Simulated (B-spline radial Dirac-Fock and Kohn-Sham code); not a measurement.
# Elastic scattering of 187 eV electrons by neutral dubnium

Level of theory: relativistic (Dirac) partial waves in the static field of the Dirac-Fock atom with Furness-McCarthy exchange, without polarisation or absorption potentials; a radial atomic solver. Below a few hundred eV the neglected polarisation potential matters, most of all at small angles.

| θ (°) | dσ/dΩ (a₀²/sr) | Sherman function |
| --- | --- | --- |
| 0 | 105 | 0.000 |
| 0.5 | 104 | 0.000 |
| 1 | 104 | 0.001 |
| 2 | 100 | 0.001 |
| 4 | 88.3 | 0.002 |
| 8 | 53.8 | 0.004 |
| 12 | 24.6 | 0.005 |
| 16 | 8.73 | -0.004 |
| 24 | 0.941 | -0.246 |
| 32 | 0.844 | -0.132 |
| 45 | 0.771 | 0.325 |
| 60 | 0.331 | 0.493 |
| 75 | 0.355 | -0.535 |
| 90 | 1.27 | -0.172 |
| 105 | 0.505 | -0.041 |
| 120 | 0.300 | 0.270 |
| 135 | 0.841 | 0.065 |
| 150 | 0.0809 | -0.397 |
| 165 | 2.50 | -0.031 |
| 180 | 5.39 | 0.000 |

The total elastic cross section is 18.2 a₀², the first transport cross section 9.21 a₀² and the second, weighted with (3/2) sin²θ, 8.29 a₀². The mean deflection is ⟨1 − cos θ⟩ = 0.505, and 25 % of the collisions scatter beyond 90°.

On this grid of angles the cross section has minima near 60°, 120°, 150°, from interference among the few low partial waves with large phase shifts.

Phase shifts modulo π (rad) for κ = −1 to −5: -0.274, 0.177, 0.592, 0.513, -0.585.

Values without a named source are computed, but for edge energies of neutral atoms, which are taken from tables.
